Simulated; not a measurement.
**Nudged elastic band run: BrClF₄H₂W**

The input (input.yaml):

```yaml
crystal:
  periodic: [false, false, false]
  atoms:
    - { symbol: W, position_ang: [-0.01471, -0.124375, -0.170748] }
    - { symbol: Cl, position_ang: [0.393763, -1.145788, 1.869865] }
    - { symbol: F, position_ang: [1.820759, -0.197363, -0.26787] }
    - { symbol: F, position_ang: [-0.096547, 1.49032, -1.06996] }
    - { symbol: F, position_ang: [-1.439982, 0.63711, 0.703075] }
    - { symbol: H, position_ang: [-1.044732, -1.415902, -0.1508] }
    - { symbol: F, position_ang: [0.007248, -0.859262, -1.856878] }
    - { symbol: Br, position_ang: [1.431296, 2.795066, 1.952536] }
    - { symbol: H, position_ang: [1.889205, 2.019393, 3.03698] }
basis:
  gaussian: { orbitals: def2-SVP }
hamiltonian:
  xc: hf
neb:
  order_check: false
  images: 7
  f_tol: 0.05
  max_iterations: 60
  final_atoms:
    - { symbol: W, position_ang: [0.32263689, 0.18138435, -0.53756668] }
    - { symbol: Cl, position_ang: [-0.34245383, 0.52390002, 3.5471716] }
    - { symbol: F, position_ang: [1.57226794, -0.69812483, -1.55664451] }
    - { symbol: F, position_ang: [-0.42608805, 1.81439086, -0.14724272] }
    - { symbol: F, position_ang: [-1.18045191, -0.58290258, 0.18644841] }
    - { symbol: H, position_ang: [0.85814053, -0.91488176, 0.58057484] }
    - { symbol: F, position_ang: [-0.59118206, 0.07607109, -2.14784977] }
    - { symbol: Br, position_ang: [2.31704402, 1.25940615, 0.46652477] }
    - { symbol: H, position_ang: [0.41638648, 1.5399557, 3.65478404] }
  initial_path:
    images:
      - { positions_ang: [[-0.01471, -0.124375, -0.170748], [0.393763, -1.145788, 1.869865], [1.820759, -0.197363, -0.26787], [-0.096547, 1.49032, -1.06996], [-1.439982, 0.63711, 0.703075], [-1.044732, -1.415902, -0.1508], [0.007248, -0.859262, -1.856878], [1.431296, 2.795066, 1.952536], [1.889205, 2.019393, 3.03698]] }
      - { positions_ang: [[-0.01901984, -0.09108852, -0.12358428], [0.32721948, -0.86163907, 2.09069858], [1.81922261, -0.15396852, -0.22340482], [-0.07209571, 1.58235117, -0.79544071], [-1.54961454, 0.48816422, 0.55876201], [-0.79925485, -1.48965794, -0.11099649], [-0.0294807, -0.63922167, -1.84988717], [1.55812419, 2.57982452, 1.66994547], [1.71119936, 1.78443482, 2.83010742]] }
      - { positions_ang: [[-0.02332968, -0.05780205, -0.07642057], [0.26067596, -0.57749013, 2.31153216], [1.81768622, -0.11057404, -0.17893965], [-0.04764442, 1.67438233, -0.52092142], [-1.65924709, 0.33921844, 0.41444901], [-0.5537777, -1.56341389, -0.07119297], [-0.06620941, -0.41918134, -1.84289635], [1.68495239, 2.36458303, 1.38735495], [1.53319371, 1.54947664, 2.62323484]] }
      - { positions_ang: [[-0.02763952, -0.02451557, -0.02925685], [0.19413244, -0.2933412, 2.53236574], [1.81614984, -0.06717955, -0.13447447], [-0.02319312, 1.7664135, -0.24640214], [-1.76887963, 0.19027266, 0.27013602], [-0.30830054, -1.63716983, -0.03138946], [-0.10293811, -0.19914101, -1.83590552], [1.81178058, 2.14934155, 1.10476442], [1.35518807, 1.31451847, 2.41636226]] }
      - { positions_ang: [[-0.03194936, 0.0087709, 0.01790686], [0.12758892, -0.00919227, 2.75319933], [1.81461345, -0.02378507, -0.0900093], [0.00125817, 1.85844466, 0.02811715], [-1.87851217, 0.04132688, 0.12582302], [-0.06282339, -1.71092578, 0.00841405], [-0.13966681, 0.02089932, -1.82891469], [1.93860878, 1.93410007, 0.8221739], [1.17718243, 1.07956029, 2.20948968]] }
      - { positions_ang: [[0.0566972, 0.05192426, -0.12096152], [0.01007823, 0.12408081, 2.95169239], [1.75402707, -0.19237001, -0.4566681], [-0.10557839, 1.84743121, -0.01572281], [-1.70399711, -0.11473049, 0.14097937], [0.16741759, -1.51191477, 0.15145425], [-0.25254563, 0.03469226, -1.90864846], [2.03321759, 1.76542659, 0.73326161], [0.98698344, 1.19465914, 2.57081327]] }
      - { positions_ang: [[0.14534376, 0.09507762, -0.25982991], [-0.10743246, 0.25735388, 3.15018546], [1.69344069, -0.36095495, -0.8233269], [-0.21241494, 1.83641776, -0.05956278], [-1.52948204, -0.27078785, 0.15613572], [0.39765857, -1.31290377, 0.29449445], [-0.36542444, 0.04848521, -1.98838223], [2.1278264, 1.59675311, 0.64434933], [0.79678445, 1.30975799, 2.93213686]] }
      - { positions_ang: [[0.23399032, 0.13823098, -0.39869829], [-0.22494315, 0.39062695, 3.34867853], [1.63285432, -0.52953989, -1.1899857], [-0.31925149, 1.82540431, -0.10340275], [-1.35496697, -0.42684522, 0.17129206], [0.62789955, -1.11389276, 0.43753465], [-0.47830325, 0.06227815, -2.068116], [2.22243521, 1.42807963, 0.55543705], [0.60658546, 1.42485685, 3.29346045]] }
      - { positions_ang: [[0.32263689, 0.18138435, -0.53756668], [-0.34245383, 0.52390002, 3.5471716], [1.57226794, -0.69812483, -1.55664451], [-0.42608805, 1.81439086, -0.14724272], [-1.18045191, -0.58290258, 0.18644841], [0.85814053, -0.91488176, 0.58057484], [-0.59118206, 0.07607109, -2.14784977], [2.31704402, 1.25940615, 0.46652477], [0.41638648, 1.5399557, 3.65478404]] }
```

Command:

```bash
$ dft run input.yaml --threads 4 --pin off --max-ram 5120MiB --backend cpu --events-out ev --progress --plain --runs-dir out
```

Output, in part (warnings, iteration lines, the closing report on the highest movable image, with atoms numbered from 0):

```
NEB end point (image 0): max|allowed force component| = 2.163e-2 eV/Å (the criterion of neb.relax_end_points is 1.000e-2)
NEB end point (image 8): max|allowed force component| = 1.234e-2 eV/Å (the criterion of neb.relax_end_points is 1.000e-2)
NEB iter   1: max|band force component| = 6.488e0 eV/Å  barrier→ = 8.2582 eV  barrier← = 8.1557 eV  Δτ_max = 0.2000 Å  (562 SCF iters)
NEB iter   2: max|band force component| = 5.500e0 eV/Å  barrier→ = 6.0270 eV  barrier← = 5.9244 eV  Δτ_max = 0.2000 Å  (370 SCF iters)
NEB iter   3: max|band force component| = 3.719e0 eV/Å  barrier→ = 3.8645 eV  barrier← = 3.7620 eV  Δτ_max = 0.2000 Å  (332 SCF iters)
NEB iter   4: max|band force component| = 2.570e0 eV/Å  barrier→ = 2.5564 eV  barrier← = 2.4539 eV  Δτ_max = 0.2000 Å  (328 SCF iters)
NEB iter   5: max|band force component| = 2.303e0 eV/Å  barrier→ = 1.5128 eV  barrier← = 1.4102 eV  Δτ_max = 0.2000 Å  (320 SCF iters)
NEB iter   6: max|band force component| = 1.655e0 eV/Å  barrier→ = 1.3848 eV  barrier← = 1.2822 eV  Δτ_max = 0.2000 Å  (330 SCF iters)
NEB iter   7: max|band force component| = 1.406e0 eV/Å  barrier→ = 1.3896 eV  barrier← = 1.2871 eV  Δτ_max = 0.2000 Å  (332 SCF iters)
NEB iter   8: max|band force component| = 1.256e0 eV/Å  barrier→ = 1.2118 eV  barrier← = 1.1093 eV  Δτ_max = 0.2000 Å  (332 SCF iters)
NEB iter   9: max|band force component| = 2.794e0 eV/Å  barrier→ = 1.0496 eV  barrier← = 0.9471 eV  Δτ_max = 0.1010 Å  (329 SCF iters)
NEB iter  10: max|band force component| = 1.107e0 eV/Å  barrier→ = 0.8994 eV  barrier← = 0.7969 eV  Δτ_max = 0.2000 Å  (321 SCF iters)
NEB iter  11: max|band force component| = 1.215e0 eV/Å  barrier→ = 0.7289 eV  barrier← = 0.6264 eV  Δτ_max = 0.0998 Å  (332 SCF iters)
NEB iter  12: max|band force component| = 7.144e-1 eV/Å  barrier→ = 0.6176 eV  barrier← = 0.5150 eV  Δτ_max = 0.1003 Å  (319 SCF iters)
NEB iter  13: max|band force component| = 3.906e-1 eV/Å  barrier→ = 0.5399 eV  barrier← = 0.4374 eV  CI = image 5  Δτ_max = 0.1001 Å  (322 SCF iters)
NEB iter  14: max|band force component| = 7.235e-1 eV/Å  barrier→ = 0.6217 eV  barrier← = 0.5192 eV  CI = image 5  Δτ_max = 0.1021 Å  (316 SCF iters)
NEB iter  15: max|band force component| = 7.014e-1 eV/Å  barrier→ = 0.6321 eV  barrier← = 0.5295 eV  CI = image 5  Δτ_max = 0.1008 Å  (317 SCF iters)
NEB iter  16: max|band force component| = 8.958e-1 eV/Å  barrier→ = 0.7352 eV  barrier← = 0.6326 eV  CI = image 5  Δτ_max = 0.2000 Å  (315 SCF iters)
NEB iter  17: max|band force component| = 7.136e-1 eV/Å  barrier→ = 1.0018 eV  barrier← = 0.8993 eV  CI = image 5  Δτ_max = 0.2000 Å  (326 SCF iters)
NEB iter  18: max|band force component| = 6.607e-1 eV/Å  barrier→ = 1.2182 eV  barrier← = 1.1156 eV  CI = image 5  Δτ_max = 0.1001 Å  (318 SCF iters)
NEB iter  19: max|band force component| = 2.837e-1 eV/Å  barrier→ = 1.1688 eV  barrier← = 1.0663 eV  CI = image 5  Δτ_max = 0.1000 Å  (314 SCF iters)
NEB iter  20: max|band force component| = 2.862e-1 eV/Å  barrier→ = 1.1661 eV  barrier← = 1.0636 eV  CI = image 5  Δτ_max = 0.0505 Å  (312 SCF iters)
NEB iter  21: max|band force component| = 1.278e-1 eV/Å  barrier→ = 1.1426 eV  barrier← = 1.0401 eV  CI = image 5  Δτ_max = 0.1022 Å  (315 SCF iters)
NEB iter  22: max|band force component| = 1.400e-1 eV/Å  barrier→ = 1.1391 eV  barrier← = 1.0366 eV  CI = image 5  Δτ_max = 0.0499 Å  (319 SCF iters)
NEB iter  23: max|band force component| = 1.056e-1 eV/Å  barrier→ = 1.1365 eV  barrier← = 1.0339 eV  CI = image 5  Δτ_max = 0.0499 Å  (317 SCF iters)
NEB iter  24: max|band force component| = 8.643e-2 eV/Å  barrier→ = 1.1357 eV  barrier← = 1.0331 eV  CI = image 5  Δτ_max = 0.0500 Å  (322 SCF iters)
NEB iter  25: max|band force component| = 6.887e-2 eV/Å  barrier→ = 1.1348 eV  barrier← = 1.0323 eV  CI = image 5  Δτ_max = 0.0505 Å  (323 SCF iters)
NEB iter  26: max|band force component| = 5.080e-2 eV/Å  barrier→ = 1.1347 eV  barrier← = 1.0321 eV  CI = image 5  Δτ_max = 0.0505 Å  (322 SCF iters)
NEB iter  27: max|band force component| = 6.619e-2 eV/Å  barrier→ = 1.1347 eV  barrier← = 1.0322 eV  CI = image 5  Δτ_max = 0.0251 Å  (323 SCF iters)
NEB iter  28: max|band force component| = 5.369e-2 eV/Å  barrier→ = 1.1346 eV  barrier← = 1.0321 eV  CI = image 5  Δτ_max = 0.0251 Å  (322 SCF iters)
NEB iter  29: max|band force component| = 3.551e-2 eV/Å  barrier→ = 1.1346 eV  barrier← = 1.0321 eV  CI = image 5  Δτ_max = 0.0000 Å  (792 SCF iters)
Total energy: -95144.95168528 eV, -3496.5124828695 hartree
Atom 0 at     0.012882     0.191738     0.019898 Å, force     0.004805    -0.000486     0.011078 eV/Å
Atom 1 at     0.597295     0.076185     2.548537 Å, force     0.003799     0.007135    -0.007103 eV/Å
Atom 2 at     1.479177    -0.917434    -0.053626 Å, force    -0.000187    -0.000977    -0.000853 eV/Å
Atom 3 at    -1.017596     1.551252     0.677509 Å, force     0.002843    -0.003500     0.001520 eV/Å
Atom 4 at    -1.537070    -0.371076    -0.820771 Å, force    -0.006373    -0.001919    -0.002511 eV/Å
Atom 5 at    -0.521337    -1.163605     0.781706 Å, force     0.002968     0.007896    -0.000396 eV/Å
Atom 6 at     0.455298     0.546284    -1.731290 Å, force     0.001713    -0.000007    -0.003711 eV/Å
Atom 7 at     1.966714     2.069486     0.614583 Å, force    -0.000205     0.002026    -0.002472 eV/Å
Atom 8 at     1.510938     1.216370     2.009653 Å, force    -0.009364    -0.010169     0.004448 eV/Å
Dipole moment:     0.008173    -0.087432     0.386286 e Å
```

The forces met the threshold. The profile has 3 maxima (images 2, 5, 7) with wells between them (images 4, 6): this band takes more than one step, which may be the mechanism or a detour left from its start path. A vibrational analysis at the climbing image gives one clearly imaginary mode, 1230i cm⁻¹: a first-order saddle point. The orbitals stay closed-shell, which can raise the energy where a bond breaks towards radicals; this wasn't checked here.

Final band (atoms are numbered from 1 in the order of the input):

```
image  path coordinate (Å)  energy (kcal/mol)  W1–Cl2 (Å)  Br8–H9 (Å)  W1–Br8 (Å)
    0                 0.00                0.0        2.32        1.41        3.89
    1                 1.55                0.9        2.30        1.41        4.46
    2                 3.10                4.2        2.28        1.41        4.59
    3                 4.65                2.5        2.32        1.41        4.63
    4                 6.20                0.5        2.33        1.41        3.64
    5                 7.75               26.2        2.60        1.70        2.77
    6                10.71                3.0        4.18        4.62        2.48
    7                13.68                3.2        4.58        3.43        2.48
    8                16.64                2.4        4.15        3.72        2.48
```

Time of the run: 7.1 min on 4 threads of Arm Neoverse V2, on a shared host, peak memory 0.52 GiB.
